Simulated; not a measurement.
Born–Oppenheimer molecular dynamics of F2H3NSi (7 atoms, charge 0, multiplicity 1). It starts at the highest image of a converged band. Of that band: Neighbouring images differ by up to 2.0 eV, so the band resolves the path poorly. A vibrational analysis at the climbing image gives one clearly imaginary mode, 1476i cm⁻¹: a first-order saddle point.

These are results of RKS r2SCANh/6-31G* in the program, not measurements.

```
ensemble                      : NVE (velocity Verlet)
time step                     : 0.5 fs
steps asked                   : 200
starting velocities drawn for : 300 K
seed                          : 8044
```

Frames 1 fs apart, positions in Å, forces in eV/Å.

Velocities at 15.0 fs (Å/ps):

```
Si 1.44 3.67 4.39
F -0.95 0.62 0.05
F -0.21 -0.81 -0.69
H -43.74 -114.92 -15.07
N 2.47 1.96 -5.29
H 12.64 0.33 -8.95
H -21.50 -11.10 -12.81
```

```xyz
7
Properties=species:S:1:pos:R:3:forces:R:3 time_fs=15.0 energy_less_start_eV=-0.739 T=1445
Si -0.271 -0.922 -0.288 0.84 3.51 1.13
F 0.941 -1.209 -1.290 0.17 -1.27 0.12
F -1.423 -0.426 -1.280 -0.68 -0.70 0.18
H -0.451 -0.921 1.255 -0.46 -2.19 -0.79
N 0.214 0.629 0.445 -1.28 0.21 -0.90
H -0.307 1.459 0.155 0.57 -0.03 0.08
H 1.173 0.794 0.641 0.84 0.47 0.17
7
Properties=species:S:1:pos:R:3:forces:R:3 time_fs=16.0 energy_less_start_eV=-1.057 T=1937
Si -0.269 -0.917 -0.283 0.82 4.09 1.14
F 0.940 -1.209 -1.290 0.07 -1.40 0.23
F -1.423 -0.427 -1.281 -0.61 -0.86 0.29
H -0.497 -1.047 1.236 -0.38 -2.20 -1.03
N 0.215 0.631 0.439 -2.22 -0.40 -0.98
H -0.292 1.459 0.146 0.43 0.12 -0.04
H 1.157 0.786 0.630 1.88 0.65 0.39
7
Properties=species:S:1:pos:R:3:forces:R:3 time_fs=17.0 energy_less_start_eV=-1.458 T=2557
Si -0.267 -0.912 -0.278 0.73 4.38 1.12
F 0.939 -1.209 -1.290 -0.03 -1.48 0.35
F -1.424 -0.429 -1.281 -0.53 -0.97 0.38
H -0.547 -1.193 1.207 -0.22 -1.99 -1.34
N 0.216 0.633 0.433 -2.03 -0.87 -0.72
H -0.273 1.461 0.137 0.21 0.34 -0.18
H 1.159 0.783 0.622 1.87 0.60 0.39
7
Properties=species:S:1:pos:R:3:forces:R:3 time_fs=18.0 energy_less_start_eV=-1.897 T=3232
Si -0.265 -0.904 -0.273 0.55 4.22 1.06
F 0.938 -1.211 -1.290 -0.11 -1.49 0.46
F -1.425 -0.430 -1.281 -0.44 -1.02 0.47
H -0.598 -1.359 1.165 0.02 -1.51 -1.68
N 0.215 0.634 0.426 -0.82 -1.03 -0.20
H -0.252 1.466 0.126 -0.02 0.49 -0.29
H 1.177 0.786 0.617 0.82 0.35 0.19
7
Properties=species:S:1:pos:R:3:forces:R:3 time_fs=19.0 energy_less_start_eV=-2.260 T=3792
Si -0.263 -0.896 -0.267 0.26 3.55 0.93
F 0.937 -1.212 -1.289 -0.18 -1.43 0.55
F -1.426 -0.433 -1.282 -0.34 -0.99 0.54
H -0.649 -1.538 1.107 0.32 -0.76 -2.00
N 0.214 0.634 0.419 0.57 -0.83 0.34
H -0.230 1.475 0.113 -0.15 0.43 -0.31
H 1.203 0.793 0.615 -0.47 0.03 -0.05
7
Properties=species:S:1:pos:R:3:forces:R:3 time_fs=20.0 energy_less_start_eV=-2.480 T=4132
Si -0.260 -0.886 -0.261 -0.09 2.47 0.66
F 0.936 -1.215 -1.288 -0.22 -1.31 0.64
F -1.427 -0.436 -1.281 -0.25 -0.90 0.61
H -0.698 -1.725 1.030 0.63 0.16 -2.19
N 0.213 0.634 0.413 1.48 -0.31 0.71
H -0.210 1.488 0.096 -0.18 0.13 -0.23
H 1.225 0.799 0.612 -1.38 -0.23 -0.20
7
Properties=species:S:1:pos:R:3:forces:R:3 time_fs=21.0 energy_less_start_eV=-2.554 T=4248
Si -0.258 -0.875 -0.255 -0.44 1.17 0.19
F 0.935 -1.218 -1.287 -0.24 -1.15 0.71
F -1.429 -0.439 -1.281 -0.16 -0.77 0.68
H -0.740 -1.910 0.932 0.91 1.11 -2.17
N 0.212 0.634 0.407 1.78 0.34 0.90
H -0.192 1.503 0.077 -0.16 -0.30 -0.08
H 1.234 0.804 0.607 -1.69 -0.40 -0.23
7
Properties=species:S:1:pos:R:3:forces:R:3 time_fs=22.0 energy_less_start_eV=-2.507 T=4176
Si -0.256 -0.864 -0.248 -0.75 -0.16 -0.48
F 0.933 -1.222 -1.286 -0.24 -0.96 0.77
F -1.430 -0.443 -1.280 -0.09 -0.62 0.75
H -0.773 -2.085 0.814 1.10 1.96 -1.92
N 0.214 0.633 0.401 1.55 0.91 0.94
H -0.176 1.514 0.058 -0.16 -0.67 0.06
H 1.228 0.805 0.599 -1.40 -0.45 -0.13
7
Properties=species:S:1:pos:R:3:forces:R:3 time_fs=23.0 energy_less_start_eV=-2.360 T=3948
Si -0.254 -0.853 -0.242 -0.99 -1.38 -1.28
F 0.932 -1.227 -1.284 -0.23 -0.76 0.82
F -1.432 -0.447 -1.279 -0.04 -0.46 0.80
H -0.796 -2.241 0.677 1.21 2.61 -1.48
N 0.216 0.634 0.396 0.82 1.21 0.89
H -0.161 1.519 0.039 -0.23 -0.85 0.15
H 1.208 0.801 0.591 -0.54 -0.37 0.09
7
Properties=species:S:1:pos:R:3:forces:R:3 time_fs=24.0 energy_less_start_eV=-2.126 T=3587
Si -0.252 -0.843 -0.237 -1.13 -2.42 -2.12
F 0.931 -1.232 -1.281 -0.19 -0.56 0.86
F -1.434 -0.452 -1.277 -0.01 -0.29 0.85
H -0.808 -2.373 0.526 1.22 3.04 -0.93
N 0.218 0.635 0.392 -0.26 1.17 0.80
H -0.148 1.517 0.022 -0.35 -0.76 0.15
H 1.183 0.794 0.584 0.73 -0.19 0.39
7
Properties=species:S:1:pos:R:3:forces:R:3 time_fs=25.0 energy_less_start_eV=-1.844 T=3154
Si -0.251 -0.833 -0.232 -1.20 -3.25 -2.92
F 0.929 -1.237 -1.278 -0.14 -0.37 0.88
F -1.435 -0.456 -1.275 -0.01 -0.11 0.88
H -0.807 -2.475 0.367 1.16 3.27 -0.35
N 0.221 0.637 0.388 -1.14 0.90 0.80
H -0.139 1.507 0.006 -0.50 -0.44 0.06
H 1.165 0.786 0.580 1.83 0.00 0.65
7
Properties=species:S:1:pos:R:3:forces:R:3 time_fs=26.0 energy_less_start_eV=-1.590 T=2761
Si -0.250 -0.824 -0.228 -1.20 -3.89 -3.63
F 0.927 -1.242 -1.275 -0.06 -0.18 0.88
F -1.437 -0.461 -1.272 -0.03 0.07 0.88
H -0.796 -2.546 0.204 1.05 3.32 0.23
N 0.223 0.640 0.385 -1.12 0.59 1.02
H -0.134 1.493 -0.010 -0.63 0.02 -0.08
H 1.165 0.777 0.583 1.98 0.08 0.70
```

Of the whole run (100 fs, mean temperature of the second half 2480 K): The conserved energy stayed within 0.96 meV per atom of its start (net change 0.016 meV per atom), so the integration is sound. The system heated up, since it started high on the potential surface and ran downhill. A run of 0.1 ps of so small a system gives no equilibrium averages. The orbitals stay closed-shell, which can raise the energy where a bond breaks towards radicals; this wasn't checked here.

Time of the run: 3.5 min on 2 threads of Intel(R) Xeon(R) Platinum 8559C (Emerald Rapids), with other jobs on the host, peak memory 0.16 GiB.
